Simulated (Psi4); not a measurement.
H₆BP, charge +1, doublet, at a GFN2-xTB geometry (a state made from the parent by changing its charge; the spin is typed, not shown lowest).

Input for Psi4:
```
memory 2 GB

molecule mol {
1 2
B     0.452468    1.031752    0.709243
H     1.556634    1.120764    1.166773
H     0.547867    1.946340   -0.053854
H    -0.125136    0.998201    1.754775
P    -0.199921   -0.436466   -0.303201
H     0.470160   -0.696380   -1.479839
H    -1.504052   -0.327519   -0.731364
H    -0.208990   -1.653179    0.345310
}

set {
  basis aug-cc-pvdz
  reference uhf
}

energy('scf')
print_variables()
```

Problem. What does this run give for the <S^2>, number of basis functions, total energy, nuclear repulsion energy?

Solution. 
```yaml
"<S^2>": 0.771
number_of_basis_functions: 104
total_energy: -368.534020 Ha
nuclear_repulsion_energy: 59.8538 Eh
```

These values belong to the state on which the SCF converged, which isn't shown to be the lowest.
